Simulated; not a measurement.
Values are calculated unless marked as measured or tabulated.
Mo4+, 38 electrons, occupied as [Kr] 4d2.

Code: a radial shooting solver on a logarithmic mesh with Libxc functionals. Model: scalar-relativistic Kohn-Sham, LDA (Slater exchange, VWN5 correlation), spin-polarised, spherical densities, point nucleus; open shells are filled with parallel spins first (spin-orbit coupling, left out, can overturn this in heavy ions).

Energy parts (hartree):
part                       energy
total                 -4041.17563
kinetic                4165.79954
electron-nucleus      -9676.13383
Hartree                1586.92664
exchange-correlation   -117.76797

Orbitals (lengths in bohr, moments of r in powers of bohr; r(max) is where P^2 peaks):
| orbital | occ. | eigenvalue (hartree) | <1/r> | <r> | r(max) |
|---|---|---|---|---|---|
| 1s up | 1 | -729.2539 | 43.50 | 0.03520 | 0.02290 |
| 1s down | 1 | -729.2540 | 43.50 | 0.03520 | 0.02290 |
| 2s up | 1 | -104.5841 | 9.792 | 0.1539 | 0.1298 |
| 2s down | 1 | -104.5732 | 9.793 | 0.1539 | 0.1298 |
| 2p up | 3 | -93.75588 | 9.528 | 0.1340 | 0.1036 |
| 2p down | 3 | -93.74746 | 9.528 | 0.1340 | 0.1036 |
| 3s up | 1 | -19.26840 | 3.361 | 0.4296 | 0.3840 |
| 3s down | 1 | -19.26062 | 3.361 | 0.4296 | 0.3841 |
| 3p up | 3 | -15.72124 | 3.200 | 0.4311 | 0.3773 |
| 3p down | 3 | -15.71274 | 3.200 | 0.4310 | 0.3773 |
| 3d up | 5 | -9.93389 | 2.970 | 0.4152 | 0.3217 |
| 3d down | 5 | -9.92242 | 2.970 | 0.4150 | 0.3218 |
| 4s up | 1 | -4.11699 | 1.255 | 1.088 | 0.9820 |
| 4s down | 1 | -4.06222 | 1.260 | 1.085 | 0.9797 |
| 4p up | 3 | -3.14158 | 1.126 | 1.194 | 1.058 |
| 4p down | 3 | -3.08323 | 1.130 | 1.191 | 1.055 |
| 4d up | 2 | -1.73580 | 0.8640 | 1.515 | 1.277 |
| 4d down | 0 | -1.67451 | 0.8636 | 1.520 | 1.273 |
| 4f up | 0 | -0.68382 | 0.4228 | 2.850 | 2.424 |
| 4f down | 0 | -0.64828 | 0.4000 | 3.022 | 2.585 |
| 5s up | 0 | -1.36725 | 0.5332 | 2.479 | 2.324 |
| 5s down | 0 | -1.32545 | 0.5238 | 2.515 | 2.344 |
| 5p up | 0 | -1.10069 | 0.4725 | 2.799 | 2.622 |
| 5p down | 0 | -1.06774 | 0.4614 | 2.853 | 2.658 |
| 5d up | 0 | -0.72306 | 0.3688 | 3.651 | 3.453 |
| 5d down | 0 | -0.70632 | 0.3587 | 3.737 | 3.530 |

The highest occupied level is 4d up at -47.234 eV. Spin moment in Bohr magnetons: 2. Summed over all electrons, <r^2> = 21.70 bohr^2, which gives a Langevin (diamagnetic) susceptibility term of -17.2 x 10^-6 cm^3/mol. For comparison, the ionisation energy in NIST's Atomic Spectra Database is 54.42 eV (semi-empirical). In exact Kohn-Sham theory the highest level is minus the ionisation energy, but local and semilocal functionals leave it too shallow, through self-interaction and a potential that decays too fast; potentials with the right tail come closer.

Run on one thread of a shared host, so times are rough (Intel(R) Xeon(R) Platinum 8488C): 0.22 s of CPU time, 0.24 s wall, 14 iterations on 2476 mesh points.
